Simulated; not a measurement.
Reactions of C2H7GaSe, SMILES `[CH3][GaH][Se]C`.

Isolated molecules relaxed with PBE0-D4/def2-TZVP; ΔE leaves out vibrations. CBS: MP2 limit from def2 TZ/QZ plus the TZ coupled-cluster correction, frozen cores. This one scheme is used for every species. DFT in def2-TZVPP. Elements past krypton have def2 core potentials. For Br, Ga, In, Se outer-core shells are correlated without core-valence functions, which leaves a few kJ/mol of doubt a bond. Scalar relativity is left out up to krypton. One conformer a species, not always the lowest. Close contacts that the SMILES don't draw, and that count in the energies: O···Ga 2.20 Å in `[CH3][GaH][O]CO`.

```tsv
reaction	HF/CBS(def2) (eV)	PBE-D4 (eV)	ωB97X-V (eV)
`[CH3][GaH][Se]C` + H–F → `C[Se][GaH][F]` + CH₄	-1.36	-1.12	-1.20
`[CH3][GaH][Se]C` + `C=NBF` → `C[Se]BF` + `C=[N][GaH][CH3]`	1.11	1.05	1.02
`[CH3][GaH][Se]C` + HCl → `C[Se][GaH][Cl]` + CH₄	-1.67	-1.44	-1.49
`[CH3][GaH][Se]C` + `[OH][In]([Cl])[Br]` → `C[O][In]([Cl])[Br]` + `C[Se][GaH2]`	0.83	0.95	0.93
`[CH3][GaH][Se]C` + `OC(F)[SeH]` → `C[Se][GaH2]` + `COC(F)[SeH]`	0.70	0.89	0.81
`[CH3][GaH][Se]C` + `OCO` → `[CH3][GaH][O]CO` + `C[SeH]`	0.38	0.46	0.32
`[CH3][GaH][Se]C` + `N=C=O` → `[CH3][GaH][N]=C=O` + `C[SeH]`	-0.08	0.30	0.12
`[CH3][GaH][Se]C` + `[F][GaH][F]` → `C[Se][Ga]([F])[F]` + `[CH3][GaH2]`	0.18	0.25	0.23
`[CH3][GaH][Se]C` + `NCF` → `[CH3][GaH][NH]CF` + `C[SeH]`	0.66	0.70	0.61
`[CH3][GaH][Se]C` + `C[SiH2][Se]C=O` → `C[SiH2][Se][Se]C` + `[CH3][GaH][CH]=O`	1.14	1.28	1.17
```

**Question.** Give the CCSD(T)/CBS values in the same order. (Estimate.)

**Answer.** The program gave: -1.04, 1.00, -1.43, 1.03, 0.92, 0.39, 0.19, 0.26, 0.64, 1.21 eV.

Largest T1 diagnostic: 0.018, for `N=C=O`.

Wall-clock times of runs on species here (2 to 13 atoms): PBE-D4/def2-TZVPP single point (27 runs), 0.2 to 9 s each on 2 to 4 threads, plus one NVIDIA H100 GPU for one of the runs; PBE0-D4/def2-TZVP vibrational analysis (22 runs), 1.2 s to 5.5 min each on 2 to 4 threads, plus one NVIDIA H100 GPU for 3 of the runs. They ran on various AMD EPYC, Arm Neoverse and Intel Xeon processors (where recorded). Some hosts and some GPUs were shared, so the times are rough. The program was a development build.
